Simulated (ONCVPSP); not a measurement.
**Building the ONCV potential for plutonium (Pu) (BLYP, scalar-relativistic).**

Input for ONCVPSP 4.0.1:

```
# ATOM AND REFERENCE CONFIGURATION
# atsym  z   nc   nv     iexc    psfile
  Pu 94.00   13    5  -106131      upf
#
#   n    l    f
    1    0    2.00
    2    0    2.00
    2    1    6.00
    3    0    2.00
    3    1    6.00
    3    2   10.00
    4    0    2.00
    4    1    6.00
    4    2   10.00
    4    3   14.00
    5    0    2.00
    5    1    6.00
    5    2   10.00
    5    3    5.50
    6    0    2.00
    6    1    6.00
    6    2    0.50
    7    0    2.00
#
# PSEUDOPOTENTIAL AND OPTIMIZATION
# lmax
    3
#
#   l,   rc,      ep,       ncon, nbas, qcut
    0    2.70    0.00    4    9    4.60
    1    2.80    0.00    4    7    3.90
    2    3.25    0.00    4    9    3.80
    3    1.65    0.00    4    8   10.20
#
# LOCAL POTENTIAL
# lloc, lpopt,  rc(5),   dvloc0
    4    5    1.60    6.00
#
# VANDERBILT-KLEINMAN-BYLANDER PROJECTORs
# l, nproj, debl
    0    2    2.70
    1    2    0.60
    2    2    0.80
    3    2    3.30
#
# MODEL CORE CHARGE
# icmod, fcfact, rcfact
    0    0.00    0.00
#
# LOG DERIVATIVE ANALYSIS
# epsh1, epsh2, depsh
   -3.00    5.00    0.02
#
# OUTPUT GRID
# rlmax, drl
    6.00    0.01
#
# TEST CONFIGURATIONS
# ncnf
    4
# nvcnf
#   n    l    f
    5
    5    3    6.00
    6    0    2.00
    6    1    6.00
    6    2    0.00
    7    0    2.00
#
    5
    5    3    6.00
    6    0    2.00
    6    1    6.00
    6    2    0.00
    7    0    1.00
#
    5
    5    3    6.00
    6    0    2.00
    6    1    6.00
    6    2    0.00
    7    0    0.00
#
    5
    5    3    7.00
    6    0    2.00
    6    1    6.00
    6    2    0.00
    7    0    0.00
#
```

Command:

```bash
oncvpsp.x < Pu.dat > Pu.out
```

Output (shortened: citation, most of the input echo, consistency checks and plot data are left out):

```
ONCVPSP  (Optimized Norm-Conservinng Vanderbilt PSeudopotential)
scalar-relativistic version 4.0.1

#   n    l    f        energy (Ha)
    1    0    2.00    -4.4989382E+03
    2    0    2.00    -8.4814767E+02
    2    1    6.00    -6.9854586E+02
    3    0    2.00    -2.1562880E+02
    3    1    6.00    -1.7435245E+02
    3    2   10.00    -1.3989532E+02
    4    0    2.00    -5.5637314E+01
    4    1    6.00    -4.2177314E+01
    4    2   10.00    -2.9095429E+01
    4    3   14.00    -1.5376799E+01
    5    0    2.00    -1.2471758E+01
    5    1    6.00    -8.2642441E+00
    5    2   10.00    -3.9597395E+00
    5    3    5.50    -1.2074890E-01
    6    0    2.00    -1.8486000E+00
    6    1    6.00    -8.5693787E-01
    6    2    0.50    -5.9583989E-02
    7    0    2.00    -1.4776311E-01

Reference configufation results
  iterations    41
  all-electron total energy (Ha)   -2.95723278D+04

Begin loop to  construct optimized pseudo wave functions
and semi-local pseudopoentials for all angular momenta

Calculating optimized projector #   1

 for l=   0

    Fraction of norm inside rc  0.989994
    Optimizing pswf for qcut=   4.60 a_B^-1,  ecut=  10.58 Ha
    Residual kinetic energy error=  8.42D-07 Ha

    Energy error per electron        Cutoff
         Ha          eV             Ha
         0.01000     0.27211        2.54
         0.00100     0.02721        5.15
         0.00010     0.00272        7.75
         0.00001     0.00027        9.10

Calculating optimized projector #   2

 for l=   0

    Fraction of norm inside rc  0.154360
    Optimizing pswf for qcut=   4.60 a_B^-1,  ecut=  10.58 Ha
    Residual kinetic energy error=  4.53D-06 Ha

    Energy error per electron        Cutoff
         Ha          eV             Ha
         0.01000     0.27211        2.25
         0.00100     0.02721        6.12
         0.00010     0.00272        8.39
         0.00001     0.00027        9.96

WARNING wellstate: negative energy specified for n= 7 l=  1
WARNING scattering state with energy  0.25000000
WARNING will be used for the first projector

   Wellstate for l =  1  n =  8
     eigenvalue =   0.2500
     asymptotic potential =   0.7500
     half-point radius = 10.6222

Calculating optimized projector #   1

 for l=   1

    Fraction of norm inside rc  0.942854
    Optimizing pswf for qcut=   3.90 a_B^-1,  ecut=   7.61 Ha
    Residual kinetic energy error=  2.52D-06 Ha

    Energy error per electron        Cutoff
         Ha          eV             Ha
         0.01000     0.27211        4.02
         0.00100     0.02721        5.26
         0.00010     0.00272        6.36
         0.00001     0.00027        7.23

Calculating optimized projector #   2

 for l=   1

    Fraction of norm inside rc  0.064942
    Optimizing pswf for qcut=   3.90 a_B^-1,  ecut=   7.61 Ha
    Residual kinetic energy error=  1.86D-05 Ha

    Energy error per electron        Cutoff
         Ha          eV             Ha
         0.01000     0.27211        3.06
         0.00100     0.02721        4.36
         0.00010     0.00272        5.47
         0.00001     0.00027       12.51

   Wellstate for l =  2  n =  8
     eigenvalue =   0.7404
     asymptotic potential =   1.2404
     half-point radius =  7.5114

Calculating optimized projector #   1

 for l=   2

    Fraction of norm inside rc  0.545488
    Optimizing pswf for qcut=   3.80 a_B^-1,  ecut=   7.20 Ha
    Residual kinetic energy error=  4.57D-06 Ha

    Energy error per electron        Cutoff
         Ha          eV             Ha
         0.01000     0.27211        3.42
         0.00100     0.02721        4.80
         0.00010     0.00272        5.94
         0.00001     0.00027        7.23

Calculating optimized projector #   2

 for l=   2

    Fraction of norm inside rc  0.148286
    Optimizing pswf for qcut=   3.80 a_B^-1,  ecut=   7.20 Ha
    Residual kinetic energy error=  1.30D-05 Ha

    Energy error per electron        Cutoff
         Ha          eV             Ha
         0.01000     0.27211        3.88
         0.00100     0.02721        5.23
         0.00010     0.00272        6.43
         0.00001     0.00027        7.58

   Wellstate for l =  3  n =  7
     eigenvalue =   3.1793
     asymptotic potential =   3.6793
     half-point radius =  3.1549

Calculating optimized projector #   1

 for l=   3

    Fraction of norm inside rc  0.735355
    Optimizing pswf for qcut=  10.19 a_B^-1,  ecut=  51.96 Ha
    Residual kinetic energy error=  4.64D-06 Ha

    Energy error per electron        Cutoff
         Ha          eV             Ha
         0.01000     0.27211       35.27
         0.00100     0.02721       41.54
         0.00010     0.00272       46.13
         0.00001     0.00027       50.70

Calculating optimized projector #   2

 for l=   3

    Fraction of norm inside rc  0.128239
    Optimizing pswf for qcut=  10.19 a_B^-1,  ecut=  51.96 Ha
    Residual kinetic energy error=  3.53D-05 Ha

    Energy error per electron        Cutoff
         Ha          eV             Ha
         0.01000     0.27211       37.14
         0.00100     0.02721       44.12
         0.00010     0.00272       49.47
         0.00001     0.00027       78.63

Construct Vanderbilt / Kleinmman-Bylander projectors

B matrix Hermiticity error, ll=   0
   1   2    1.7057E-04

  Orthonormal projector coefficients  2.7353E+00  8.7771E-01

B matrix Hermiticity error, ll=   1
   1   2   -6.9430E-05

  Orthonormal projector coefficients  1.6407E+00  5.8828E-01

B matrix Hermiticity error, ll=   2
   1   2   -3.6212E-05

  Orthonormal projector coefficients  1.4565E+00  3.7902E-01

B matrix Hermiticity error, ll=   3
   1   2   -5.7022E-04

  Orthonormal projector coefficients -1.1572E+01 -3.7619E+00

Pseudoatom total energy  -71.908229

Diagnostic tests using Vanderbilt-Kleinman-Bylander pseudopotentials
  1 or more projectors used as specified by nproj input data

   l    rcore       rmatch      e in        delta e   norm test  slope test

   0   2.7139747   2.7963768  -1.8486000   0.0000008   1.0001535   1.0001390
   0   2.7139747   2.7963768  -0.1477631   0.0000004   1.0000219   1.0000173

   1   2.8131551   2.8985686  -0.8569379   0.0000002   1.0000996   1.0000990
   1   2.8131551   2.8985686   0.2500000   0.0000043   1.0001382   1.0001382

   2   3.2669553   3.3661472  -0.0595840   0.0000001   1.0000248   1.0000278
   2   3.2669553   3.3661472   0.7404160   0.0000044   1.0001273   1.0001273

   3   1.6518606   1.7020147  -0.1207489   0.0000030   1.0001810   1.0001730
   3   1.6518606   1.7020147   3.1792511   0.0001227   1.0002940   1.0002940

 Testing for bound ghosts
   n   l    E NL Schr. Eq   E Basis Diag.   E Cutoff

   1   0       -1.848599       -1.848587     47.86
   2   0       -0.147763       -0.141390     47.86

   2   1       -0.856938       -0.856862     28.37

   3   2       -0.059584       -0.058118     41.49

   4   3       -0.120746       -0.118318    142.50

 Testing for highly-localized positive-energy ghosts
       l    <radius>/rc     E Basis Diag.   E Cutoff

Test configuration 0

   n   l     f        eae           eps        diff
   1   0  2.0000-4498.93818580
   2   0  2.0000 -848.14766546
   2   1  6.0000 -698.54585673
   3   0  2.0000 -215.62880266
   3   1  6.0000 -174.35245238
   3   2 10.0000 -139.89532170
   4   0  2.0000  -55.63731446
   4   1  6.0000  -42.17731416
   4   2 10.0000  -29.09542940
   4   3 14.0000  -15.37679932
   5   0  2.0000  -12.47175835
   5   1  6.0000   -8.26424409
   5   2 10.0000   -3.95973951
   5   3  5.5000   -0.12074890   -0.12074588    3.02D-06
   6   0  2.0000   -1.84860001   -1.84859924    7.70D-07
   6   1  6.0000   -0.85693787   -0.85693771    1.61D-07
   6   2  0.5000   -0.05958399   -0.05958386    1.32D-07
   7   0  2.0000   -0.14776311   -0.14776276    3.56D-07

    Total energies and differences
      AE_ref= -2.95723278D+04  AE_tst= -2.95723278D+04  dif=  0.00D+00
      PS_ref= -7.19082287D+01  PS_tst= -7.19082287D+01  dif=  4.26D-12
      PSP excitation error= -4.26D-12

Test configuration 1

   n   l     f        eae           eps        diff
   1   0  2.0000-4498.86571799
   2   0  2.0000 -848.07178502
   2   1  6.0000 -698.47021419
   3   0  2.0000 -215.54847081
   3   1  6.0000 -174.27212112
   3   2 10.0000 -139.81522301
   4   0  2.0000  -55.55748586
   4   1  6.0000  -42.09761716
   4   2 10.0000  -29.01573304
   4   3 14.0000  -15.29664341
   5   0  2.0000  -12.39267073
   5   1  6.0000   -8.18647916
   5   2 10.0000   -3.88510887
   5   3  6.0000   -0.06432771   -0.06538558   -1.06D-03
   6   0  2.0000   -1.79439809   -1.79000170    4.40D-03
   6   1  6.0000   -0.81465834   -0.81336935    1.29D-03
   7   0  2.0000   -0.13786271   -0.13768641    1.76D-04

    Total energies and differences
      AE_ref= -2.95723278D+04  AE_tst= -2.95723489D+04  dif= -2.11D-02
      PS_ref= -7.19082287D+01  PS_tst= -7.19286516D+01  dif= -2.04D-02
      PSP excitation error= -6.44D-04

Test configuration 2

   n   l     f        eae           eps        diff
   1   0  2.0000-4499.09306867
   2   0  2.0000 -848.29804597
   2   1  6.0000 -698.69651866
   3   0  2.0000 -215.77373196
   3   1  6.0000 -174.49738188
   3   2 10.0000 -140.04051949
   4   0  2.0000  -55.78290297
   4   1  6.0000  -42.32305876
   4   2 10.0000  -29.24116518
   4   3 14.0000  -15.52196929
   5   0  2.0000  -12.61818175
   5   1  6.0000   -8.41223173
   5   2 10.0000   -4.11137840
   5   3  6.0000   -0.29129999   -0.29271843   -1.42D-03
   6   0  2.0000   -2.02368313   -2.01873886    4.94D-03
   6   1  6.0000   -1.04393428   -1.04224838    1.69D-03
   7   0  1.0000   -0.32966185   -0.32932719    3.35D-04

    Total energies and differences
      AE_ref= -2.95723278D+04  AE_tst= -2.95721175D+04  dif=  2.10D-01
      PS_ref= -7.19082287D+01  PS_tst= -7.16973745D+01  dif=  2.11D-01
      PSP excitation error= -5.19D-04

Test configuration 3

   n   l     f        eae           eps        diff
   1   0  2.0000-4499.35789141
   2   0  2.0000 -848.56134330
   2   1  6.0000 -698.95986324
   3   0  2.0000 -216.03571109
   3   1  6.0000 -174.75935707
   3   2 10.0000 -140.30254195
   4   0  2.0000  -56.04503360
   4   1  6.0000  -42.58520901
   4   2 10.0000  -29.50329546
   4   3 14.0000  -15.78396347
   5   0  2.0000  -12.88025932
   5   1  6.0000   -8.67454634
   5   2 10.0000   -4.37419635
   5   3  6.0000   -0.55358320   -0.55547289   -1.89D-03
   6   0  2.0000   -2.28902375   -2.28357920    5.44D-03
   6   1  6.0000   -1.30745343   -1.30523906    2.21D-03

    Total energies and differences
      AE_ref= -2.95723278D+04  AE_tst= -2.95716827D+04  dif=  6.45D-01
      PS_ref= -7.19082287D+01  PS_tst= -7.12626938D+01  dif=  6.46D-01
      PSP excitation error= -3.89D-04

Test configuration 4

   n   l     f        eae           eps        diff
   1   0  2.0000-4498.94372270
   2   0  2.0000 -848.14205049
   2   1  6.0000 -698.54088818
   3   0  2.0000 -215.61124816
   3   1  6.0000 -174.33489475
   3   2 10.0000 -139.87827778
   4   0  2.0000  -55.62083051
   4   1  6.0000  -42.16110042
   4   2 10.0000  -29.07913456
   4   3 14.0000  -15.35930049
   5   0  2.0000  -12.45600164
   5   1  6.0000   -8.25161403
   5   2 10.0000   -3.95466467
   5   3  7.0000   -0.16551323   -0.16698703   -1.47D-03
   6   0  2.0000   -1.89620884   -1.88474908    1.15D-02
   6   1  6.0000   -0.93812014   -0.93296149    5.16D-03

    Total energies and differences
      AE_ref= -2.95723278D+04  AE_tst= -2.95720329D+04  dif=  2.95D-01
      PS_ref= -7.19082287D+01  PS_tst= -7.16138813D+01  dif=  2.94D-01
      PSP excitation error=  5.64D-04
```

The run took about 6 s on one core of a shared server CPU.
